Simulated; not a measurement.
Results of a calculation; reference values are marked as such.
Species: Es XV. Configuration: [Hg] 6p5 (not the ground configuration). Code: a radial shooting solver on a logarithmic mesh with Libxc functionals. Model: scalar-relativistic Kohn-Sham, PBE, spin-polarised, spherical densities, finite nucleus; open shells are filled with parallel spins first (spin-orbit coupling, left out, can overturn this in heavy ions); Fermi nuclear charge, rms radius 5.85 fm (estimated from 0.836 A^(1/3) + 0.57 fm).

Unscreened Slater integrals over Kohn-Sham orbitals (cm^-1). They are taken over the spin-up orbitals. Empty in this configuration: 5f.

F0(6p,6p): 159590
F2(6p,6p): 87876
F0(6p,6s): 168600
G1(6p,6s): 107470
F0(6p,5d): 188850
F2(6p,5d): 72165
G1(6p,5d): 20606
G3(6p,5d): 20872
F0(6p,5f): 182010
F2(6p,5f): 79712
G2(6p,5f): 37694
G4(6p,5f): 31229
F0(6s,6s): 180490
F0(6s,5d): 207970
G2(6s,5d): 36193
F0(6s,5f): 198860
G3(6s,5f): 51292
F0(5d,5d): 274510
F2(5d,5d): 145940
F4(5d,5d): 100350
F0(5d,5f): 251100
F2(5d,5f): 129000
F4(5d,5f): 86797
G1(5d,5f): 159580
G3(5d,5f): 100990
G5(5d,5f): 73115
F0(5f,5f): 233430
F2(5f,5f): 121470
F4(5f,5f): 81972
F6(5f,5f): 61304

Derived for the open shells (J is the average intra-shell exchange parameter used in DFT+U). 6p: J = F2/5 = 17580 cm^-1.

Cost: the run behind this needed 0.18 s of wall time on one thread (processor not recorded).
